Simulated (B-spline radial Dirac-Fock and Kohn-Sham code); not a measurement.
# Internal conversion coefficients of Hs at 50 keV

Z = 108 (hassium), transition energy 50 keV. These are calculated numbers from an atomic code on a B-spline grid; the model is a Dirac-Hartree-Slater potential of the neutral atom with a Latter tail (no hole, which puts coefficients of high multipoles low close above an edge), finite nucleus with surface currents. The K shell is not open to conversion at this energy. Subshells that would emit electrons below 1 keV are left out.

```
subshell  electron energy (keV)     E2        E4       M1     M2      M3
      L1                  15.15   26.7      2490      125   3540   36200
      L2                  16.05    600    235000     20.5    212    1530
      L3                  24.96    396    186000    0.330   1550  226000
      M1                  40.73   9.95      4770     31.0   1090   19700
      M2                  41.18    174    216000     5.75   90.2    1370
      M3                  43.32    121     95300   0.0929    495   83400
      M4                  44.04   2.24    153000   0.0120   11.0    1160
      M5                  44.42  0.801    153000  0.00549  0.259    1900
   total                          1460  1.34e+06      197   7690  418000
```

Q: For a pure M3 transition, what fraction of decays emits a photon?

A: 1/(1 + α) = 2.39e-06 with the total α = 418000; the total includes the outer subshells that are not listed.
